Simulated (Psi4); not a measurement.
Psi4 was given this input:
```
memory 2 GB

molecule {
-1 1
B     0.00000000    0.00000000    0.00000000
H    -0.78935573   -0.82329958   -0.45703408
H     0.16226976   -0.21027872    1.19968171
H    -0.45033333    1.13195784   -0.16017538
H     1.07741931   -0.09837954   -0.58247225
}

set {
  basis def2-svp
  freeze_core true
  mp2_type conv
  scf_type pk
  puream true
  d_convergence 1e-8
}

energy('ccsd(t)')
print_variables()
```

Q: Estimate the coupled-cluster correlation energy (without the perturbative part) that CCSD(T)/def2-SVP (Psi4 1.11) returns for this input.

A: -0.1603 Eh

Q: What is the computed total energy (CCSD(T)/def2-SVP)?

A: -27.1171 Eh

A gas-phase anion may not be bound at this level; its values then depend on the basis.
